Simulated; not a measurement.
Problem. Coherent X-ray form factor from a spherical all-electron density. Calculated with a radial shooting solver on a logarithmic mesh with Libxc functionals: scalar-relativistic Kohn-Sham, PBE, spin-polarised, spherical densities, finite nucleus; Fermi nuclear charge, rms radius of each element as measured or else 0.836 A^(1/3) + 0.57 fm.

sin(theta)/lambda (1/angstrom)  f0 (electrons)
0.05                                    83.097
0.1                                     80.605
0.15                                    77.054
0.2                                     73.032
0.25                                    68.983
0.3                                     65.139
0.4                                     58.276
0.5                                     52.367
0.6                                     47.243
0.8                                     39.038
1                                       32.849
1.25                                    26.771
1.5                                     22.059
2                                       16.287

The species is in the configuration that NIST lists as its ground one. Which atom or ion scatters so?

Solution. The francium ion Fr3+, [Hg] 6p(up 2, down 2). Extrapolating in s^2 from the first two rows gives f0(0) = 83.9, near the electron count 84; among species with that count, the fall with angle is slower the higher Z, and the table is that of Z = 87; from so few rows the species is fixed only to a neighbour or two.

The calculation behind this took 0.22 s (wall time) on one thread (processor not recorded).
